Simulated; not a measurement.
Question: All-electron atom: Md II in [Rn] 5f13 7s1. Calculated with a radial shooting solver on a logarithmic mesh with Libxc functionals: Dirac Kohn-Sham, LDA (Slater exchange, Perdew-Wang correlation), spin-unpolarised, spherical densities, point nucleus; open shells fill j = l - 1/2 first.

Spin-orbit splittings of the eigenvalues, e(l+1/2) - e(l-1/2), with zeta = 2 splitting/(2l+1) and mean radii in bohr:

| shell | occ. | splitting (eV) | zeta (eV) | <r> j=l-1/2 | <r> j=l+1/2 |
|---|---|---|---|---|---|
| 2p | 6 | 6164 | 4109 | 0.03876 | 0.05032 |
| 3p | 6 | 1455 | 969.9 | 0.1188 | 0.1395 |
| 3d | 10 | 276.9 | 110.7 | 0.1196 | 0.1255 |
| 4p | 6 | 397.0 | 264.7 | 0.2712 | 0.3106 |
| 4d | 10 | 69.90 | 27.96 | 0.3039 | 0.3150 |
| 4f | 14 | ? | ? | 0.2972 | 0.3025 |
| 5p | 6 | 104.4 | 69.57 | 0.5719 | 0.6546 |
| 5d | 10 | 15.32 | 6.127 | 0.7141 | 0.7424 |
| 5f | 13 | 2.146 | 0.6131 | 1.067 | 1.114 |
| 6p | 6 | 15.66 | 10.44 | 1.373 | 1.670 |
| 6d | 0 | 0.6312 | 0.2525 | 2.871 | 3.089 |
| 6f | 0 | 0.001978 | 0.0005652 | 13.05 | 13.10 |
| 7p | 0 | 1.260 | 0.8402 | 4.250 | 4.996 |

Estimate the 4f splitting.

Answer: 19.54 eV (zeta = 5.582 eV).

Timing: the run behind this took 0.34 s of wall time on one thread (processor not recorded).
